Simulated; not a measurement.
Reaction (ligand exchange at the Si–C bond): `C=C([SiH3])Br` + `CCN` → `CCN[SiH3]` + `C=CBr`

Gas-phase electronic energies from the program, PBE0-D4/def2-TZVP geometries. CCSD(T)/CBS adds triple-zeta CCSD(T) − MP2 to the extrapolated MP2 energy (def2 sets, frozen cores). DFT in def2-TZVPP. B3LYP here is the variant with VWN-RPA as its local correlation; programs differ in this. For Br outer-core shells are correlated without core-valence functions, which leaves a few kJ/mol of doubt a bond. Scalar relativity is left out up to krypton. One conformer a species, not always the lowest.

`C=C([SiH3])Br`:

```xyz
9

C    -1.545    0.027    0.305
C    -0.431    0.292   -0.362
Si    1.290   -0.255    0.111
Br   -0.505    1.319   -1.964
H    -2.522    0.371   -0.016
H    -1.494   -0.559    1.217
H     2.150    0.936    0.316
H     1.862   -1.089   -0.974
H     1.195   -1.042    1.368
```

`CCN`:

Cartesian coordinates in Å:
```
C 0.487 -0.282 0.913
C 0.152 0.550 -0.315
N -0.882 0.009 -1.182
H 1.271 0.188 1.514
H 0.836 -1.279 0.627
H -0.393 -0.408 1.551
H 1.054 0.692 -0.920
H -0.162 1.552 -0.007
H -1.746 -0.110 -0.666
H -0.617 -0.910 -1.515
```

`CCN[SiH3]`:

Z-matrix (Å, degrees):
```
C
C 1 1.516
H 1 1.092 2 110.6
H 1 1.093 2 111.0 3 120.8
H 1 1.094 2 110.8 3 -119.6
N 2 1.449 1 111.9 3 58.7
H 2 1.096 1 109.3 3 -60.7
H 2 1.100 1 109.4 3 -176.5
Si 6 1.715 2 123.6 1 -150.6
H 6 1.009 2 113.3 1 55.1
H 9 1.488 6 108.6 2 54.2
H 9 1.496 6 115.4 2 -65.4
H 9 1.486 6 107.4 2 174.2
```

`C=CBr`:

```xyz
6

C    -0.438    0.352    0.504
C     0.470   -0.169   -0.298
Br    0.065   -1.407   -1.655
H    -1.489    0.100    0.434
H    -0.132    1.061    1.265
H     1.525    0.064   -0.250
```

```
             level  ΔE (kJ/mol)
            PBE-D4        -34.0
          B3LYP-D4        -41.4
           ωB97X-V        -41.5
            B2PLYP        -42.5
               PBE        -35.1
             B3LYP        -43.5
SCS-MP2/def2-TZVPP        -41.9
    CCSD/CBS(def2)        -41.1
```

**Question.** What does CCSD(T)/CBS give? (An estimate is asked.)

**Answer.** The calculation gave: -38.5 kJ/mol. The listed levels differ from it by 4.5, -2.9, -3.0, -4.0, 3.4, -5.0, -3.4, -2.6 kJ/mol.

Largest T1 diagnostic among the species: 0.010.

In def2-TZVPP, CCSD(T) changes the Hartree–Fock value by +11.4 kJ/mol (the triples alone add +2.5 kJ/mol) and MP2 changes it by +10.9 kJ/mol. From PBE to PBE0 (25 % exact exchange), in def2-TZVPP and without D4, ΔE moves by −3.3 kJ/mol.

CCSD(T)/CBS has its own doubt, a few kJ/mol and more with outer-core shells, so smaller differences from it don't rank the levels.

Wall-clock times of runs on species here (6 to 13 atoms): PBE-D4/def2-TZVPP single point (4 runs), 0.9 to 9.5 s each; PBE0-D4/def2-TZVPP single point (4 runs), 1.1 to 10 s each; B3LYP-D4/def2-TZVPP single point (4 runs), 1.4 to 15 s each; PBE0-D4/def2-TZVP relaxation (4 runs), 7 s to 1.7 min each; PBE0-D4/def2-TZVP vibrational analysis (3 runs), 29 s to 5 min each; CCSD(T)/def2-TZVPP single point (4 runs), 15 s to 4.1 min each. They ran on 2 to 4 threads of various AMD EPYC and Arm Neoverse processors (where recorded). Some hosts were shared with other jobs. The program was a development build.
